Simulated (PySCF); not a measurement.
**Solvent effects on NMR parameters**

Bonds (- single, = double, # triple, : aromatic): C1=C2, C2-N3, N3=C4, C4-C5, C5:C6, C6:C7, C7:C8, C8:C9, C9:C10, C10-Cl11, C10:C5. C1 carries H12, H13; C2 carries H14; C4 carries H15; C6 carries H16; C7 carries H17; C8 carries H18; C9 carries H19. Stereochemistry as in C=C/N=C/c1ccccc1Cl. H12 is cis to N3; H13 is trans to N3.

GIAO PBE0/pcSseg-1 in PySCF on one PBE0-D3(BJ)/def2-SVP conformer, non-relativistic, equivalent nuclei averaged. Solvents enter as an IEF-PCM continuum (chloroform with ε = 4.7, water with ε = 78.4) around the gas-phase geometry. Shifts are referred to TMS computed in the same medium.

In chloroform, δ in ppm: C4 164.3, C2 156.6, C10 147.9, C8 139.8, C5 137.8, C9 137.0, C6 135.8, C7 133.5, C1 127.7, H16 8.75, H15 8.64, H18 7.68, H19 7.66, H17 7.61. Dipole moment 1.20 D.

**Question.** How does each δ change in the more polar medium?

**Answer.** 
| atoms | environment | Δδ, water |
| --- | --- | --- |
| C4 | C=N carbon | +1.3 |
| C2 | alkene CH | +0.6 |
| C10 | aromatic carbon bearing chlorine | +0.3 |
| C8 | aromatic CH | +1.2 |
| C5 | substituted aromatic carbon | 0.0 |
| C9 | aromatic CH | +0.8 |
| C6 | aromatic CH | -0.1 |
| C7 | aromatic CH | +0.8 |
| C1 | terminal =CH2 carbon | +0.2 |
| H16 | hydrogen on an aromatic CH | -0.03 |
| H15 | hydrogen on a C=N carbon | +0.08 |
| H18 | hydrogen on an aromatic CH | +0.12 |
| H19 | hydrogen on an aromatic CH | +0.10 |
| H17 | hydrogen on an aromatic CH | +0.10 |

Changes are relative to chloroform. The dipole moment becomes 1.36 D in water.

**Question.** Which nuclei move most (in ppm), and what does the model miss?

**Answer.** C4 (C=N carbon, +1.3 ppm) in water. A continuum only polarises the solute; specific hydrogen bonds, the anisotropy of aromatic solvents and changes of geometry or conformer are outside it.

Run times: of two timed runs behind this (PBE0/pcSseg-1 NMR shielding; inputs of 19 atoms), the shorter needed 69 s of wall time and the longer 78 s, on one thread (processor not recorded).
